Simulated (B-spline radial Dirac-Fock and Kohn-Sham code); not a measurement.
# Diagram lines of Md⁸¹⁺

System: Md⁸¹⁺, 1s2 2s2 2p6 3s2 3p6 3d2.

The run's input, task.json:

```json
{"items": [{
  "Z": 101,
  "q": 81,
  "cfg": [[1, 0, 2], [2, 0, 2], [2, 1, 6], [3, 0, 2], [3, 1, 6], [3, 2, 2]],
  "A": 258,
  "rrms": 5.8921,
  "do": ["binding"]
}]}
```

Run with: `python xray_run.py task.json out`

Model: Dirac-Fock ΔSCF + Breit + QED. Program: a radial atomic solver. A line energy is the difference of two single-hole energies; the list is a selection of electric-dipole transitions between resolved j subshells. Electron correlation is not included.

| line | energy (keV) | wavelength (Å) |
| --- | --- | --- |
| Kβ1 (K-M3) | 141.107 | 0.087866 |
| Kβ3 (K-M2) | 139.474 | 0.088894 |
| Kα1 (K-L3) | 124.414 | 0.099654 |
| Kα2 (K-L2) | 118.246 | 0.10485 |
| Lβ3 (L1-M3) | 23.755 | 0.52193 |
| Lβ4 (L1-M2) | 22.122 | 0.56046 |
| Lη (L2-M1) | 20.859 | 0.59440 |
| Lℓ (L3-M1) | 14.690 | 0.84400 |

Values without a named source are computed, but for edge energies of neutral atoms, which are taken from tables.
